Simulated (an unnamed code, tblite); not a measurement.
Species of one formula, C2H8GaN (singlet), each relaxed with B3LYP-D4/def2-SVP in the unnamed code.

The xTB rows come from tblite. Correlated methods freeze 12 core orbitals; core or outer-core shells of Ga are correlated, in sets that lack core-valence functions.

Other spin states weren't relaxed.

A: GaMe2(NH2) (C2H8GaN)

```xyz
12

C     1.815    0.553   -0.292
C    -0.995   -1.570   -0.477
Ga   -0.077    0.095    0.073
N    -1.064    1.322    1.001
H     2.102    1.511    0.168
H     1.988    0.626   -1.379
H     2.486   -0.233    0.092
H    -2.062   -1.561   -0.202
H    -0.523   -2.444    0.002
H    -0.918   -1.715   -1.567
H    -0.707    2.209    1.342
H    -2.044    1.208    1.241
```

B: GaH2(NMe2) (C2H8GaN)

```xyz
12

C    -0.654   -1.231   -0.211
C     0.338    0.775   -1.129
Ga    0.416    0.600    1.761
N     0.015    0.023    0.067
H     1.141    1.984    1.859
H    -0.009   -0.354    2.926
H    -1.609   -1.075   -0.753
H    -0.882   -1.770    0.721
H    -0.033   -1.897   -0.844
H     0.844    1.719   -0.877
H     1.006    0.203   -1.806
H    -0.571    1.024   -1.715
```

Problem. Estimate which lies lowest at each level, and how far above it the others are (kJ/mol).

Solution. 
```csv
level,A,B
GFN1-xTB,0.0,11.2
GFN2-xTB,16.5,0.0
HF/def2-SVP,0.0,100.1
HF/def2-TZVP,0.0,118.2
PBE-D4/def2-SVP,0.0,93.8
PBE-D4/def2-TZVP,0.0,118.0
revPBE-D4/def2-TZVP,0.0,110.8
r2SCAN-D4/def2-TZVP,0.0,125.3
PBE0-D4/def2-SVP,0.0,100.7
PBE0-D4/def2-TZVP,0.0,122.2
r2SCAN0-D4/def2-TZVP,0.0,127.6
B2PLYP/def2-TZVP,0.0,126.3
MP2/def2-SVP,0.0,106.6
MP2/def2-TZVP,0.0,136.2
CCSD/def2-SVP,0.0,97.1
CCSD(T)/def2-SVP,0.0,94.5
```
Point groups (tolerance 0.1 Å): A not assigned, B C2v. From def2-SVP to def2-TZVP the PBE0 values move by up to 21.5 kJ/mol, so results in the small set are rough.

Cost: timed runs behind this (inputs of 12 atoms), wall time on Arm Neoverse V1: revPBE-D4/def2-TZVP single point in the unnamed code (2 runs), 2.8 to 2.9 s each on 2 threads; PBE0-D4/def2-TZVP single point in the unnamed code (2 runs), 4.1 to 4.3 s each on 2 threads; CCSD(T)/def2-SVP single point in the unnamed code (2 runs), 14 s each on 2 threads. The times give a sense of scale, and aren't a controlled comparison. The hosts were shared with other jobs. The unnamed code was a development build.
